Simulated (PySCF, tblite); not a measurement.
Isomers of C8H11 (doublet state), one GFN2-xTB conformer each. Single-point energies are computed at B3LYP/pcH-1 (PySCF, gas phase, no added dispersion term), electronic only. GFN2-xTB treats the open shell by occupation alone, and not every SCF solution was tested for stability.

```
                   SMILES  GFN2-xTB relative energy (kcal/mol)
         CC(C)C1=CC=[C]C1                                  5.9
         CC(C)C1=C[C]=CC1                                  6.6
        C=[C]C(=C)C(=C)CC                                 18.1
[H]/[C]=C\[C@H]1C/C1=C\CC                                 38.3
       C1CC1C12C[C](C1)C2                                 27.8
           CCC1=CC=[C]CC1                                  0.0
           CCC1=C[C]=CCC1                                  0.3
    [CH2][C@]1(C=C)C=CCC1                                  6.2
     C1CC1[C@H]1[C]2CC1C2                                 31.3
        C=[C]C(C)(C=C)C=C                                 40.3
```

Conformers: `[CH3:1][CH:2]([CH3:3])[C:4]1=[CH:5][CH:6]=[C:7][CH2:8]1` (doublet state) with C1–C2–C4–C5 113°; `[CH3:1][CH:2]([CH3:3])[C:4]1=[CH:5][C:6]=[CH:7][CH2:8]1` (doublet state) with C1–C2–C4–C5 -34°; `[CH2:1]=[C:2][C:3](=[CH2:4])[C:5](=[CH2:6])[CH2:7][CH3:8]` (doublet state) with C2–C3–C5–C6 34°, C3–C5–C7–C8 59°; `[H]/[C:1]=[CH:2]\[C@H:3]1[CH2:4]/[C:5]1=[CH:6]\[CH2:7][CH3:8]` (doublet state) with C1–C2–C3–C4 145°, C5–C6–C7–C8 115°; `[CH2:1]1[CH2:2][CH:3]1[C:4]12[CH2:5][C:6]([CH2:7]1)[CH2:8]2` (doublet state) with C2–C3–C4–C5 85°; `[CH3:1][CH2:2][C:3]1=[CH:4][CH:5]=[C:6][CH2:7][CH2:8]1` (doublet state) with C1–C2–C3–C4 -109°, C3–C4–C5–C6 14°, C5–C6–C7–C8 -28°, C6–C7–C8–C3 42°, C2–C3–C8–C7 151°; `[CH3:1][CH2:2][C:3]1=[CH:4][C:5]=[CH:6][CH2:7][CH2:8]1` (doublet state) with C1–C2–C3–C4 -113°, C3–C4–C5–C6 17°, C5–C6–C7–C8 -39°, C6–C7–C8–C3 49°, C2–C3–C8–C7 150°; `[CH2:1][C@:2]1([CH:3]=[CH2:4])[CH:5]=[CH:6][CH2:7][CH2:8]1` (doublet state) with H–C1–C2–C3 -156° and 42°, C1–C2–C3–C4 23°, C1–C2–C5–C6 -104°, C5–C6–C7–C8 -11°, C6–C7–C8–C2 19°, C1–C2–C8–C7 90°; `[CH2:1]1[CH2:2][CH:3]1[C@H:4]1[C:5]2[CH2:6][CH:7]1[CH2:8]2` (doublet state) with C2–C3–C4–C5 123°; `[CH2:1]=[C:2][C:3]([CH3:4])([CH:5]=[CH2:6])[CH:7]=[CH2:8]` (doublet state) with C1–C2–C3–C4 -142°, C2–C3–C5–C6 116°, C2–C3–C7–C8 135°.

Q: What does B3LYP/pcH-1 give for the same structures?

A: 
```csv
SMILES,B3LYP/pcH-1 E (Eh),B3LYP/pcH-1 (kcal/mol),GFN2-xTB (kcal/mol),point group
CCC1=CC=[C]CC1,-311.39276,0.0,0.0,C1
CCC1=C[C]=CCC1,-311.39237,0.2,0.3,C1
[CH2][C@]1(C=C)C=CCC1,-311.38864,2.6,6.2,C1
CC(C)C1=C[C]=CC1,-311.38043,7.7,6.6,C1
CC(C)C1=CC=[C]C1,-311.38003,8.0,5.9,near Cs
C=[C]C(=C)C(=C)CC,-311.37971,8.2,18.1,C1
C=[C]C(C)(C=C)C=C,-311.35060,26.5,40.3,C1
[H]/[C]=C\[C@H]1C/C1=C\CC,-311.33292,37.6,38.3,C1
C1CC1C12C[C](C1)C2,-311.30887,52.6,27.8,Cs
C1CC1[C@H]1[C]2CC1C2,-311.30364,55.9,31.3,C1
```

Both levels put the same isomer lowest; measured from each level's own lowest isomer, the values differ by up to 24.8 kcal/mol (C1CC1C12C[C](C1)C2: 27.8 against 52.6). As drawn, the highest has a three-membered ring and a four-membered ring, which the lowest lacks. Neighbours under 5.0 kcal/mol apart (CCC1=CC=[C]CC1 and CCC1=C[C]=CCC1; CCC1=C[C]=CCC1 and [CH2][C@]1(C=C)C=CCC1; CC(C)C1=C[C]=CC1 and CC(C)C1=CC=[C]C1; CC(C)C1=CC=[C]C1 and C=[C]C(=C)C(=C)CC; others) can change places with a better method, another conformer or zero-point energy.

Q: What happens when harmonic zero-point energies from GFN2-xTB frequencies are added?

A: 
```csv
SMILES,ZPE (kcal/mol),electronic (kcal/mol),with ZPE (kcal/mol)
CCC1=CC=[C]CC1,102.0,0.0,0.0
CCC1=C[C]=CCC1,101.9,0.2,0.2
[CH2][C@]1(C=C)C=CCC1,99.9,2.6,0.4
CC(C)C1=C[C]=CC1,101.5,7.7,7.2
CC(C)C1=CC=[C]C1,101.5,8.0,7.5
C=[C]C(=C)C(=C)CC,98.5,8.2,4.6
C=[C]C(C)(C=C)C=C,97.9,26.5,22.4
[H]/[C]=C\[C@H]1C/C1=C\CC,99.5,37.6,35.0
C1CC1C12C[C](C1)C2,103.0,52.6,53.7
C1CC1[C@H]1[C]2CC1C2,103.0,55.9,56.9
```

The zero-point energies span 5.1 kcal/mol. The lowest isomer stays, but the order above it changes.

Q: As an exercise, what shares would exp(−E/RT) give at 1000 K from these electronic energies alone (no entropy, no degeneracies)?

A: RT = 1.987 kcal/mol: CCC1=CC=[C]CC1 45.3 %, CCC1=C[C]=CCC1 39.9 %, [CH2][C@]1(C=C)C=CCC1 12.3 %, CC(C)C1=C[C]=CC1 0.9 %, CC(C)C1=CC=[C]C1 0.8 %, C=[C]C(=C)C(=C)CC 0.7 %, C=[C]C(C)(C=C)C=C under 0.1 %, [H]/[C]=C\[C@H]1C/C1=C\CC under 0.1 %, C1CC1C12C[C](C1)C2 under 0.1 %, C1CC1[C@H]1[C]2CC1C2 under 0.1 %.

Wall times with 19 atoms in the input: PySCF (10 runs), 79 s to 2.3 min each. They ran on one thread of various Arm Neoverse and Intel Xeon processors. The times give a sense of scale. The hosts were shared, so the times are rough.
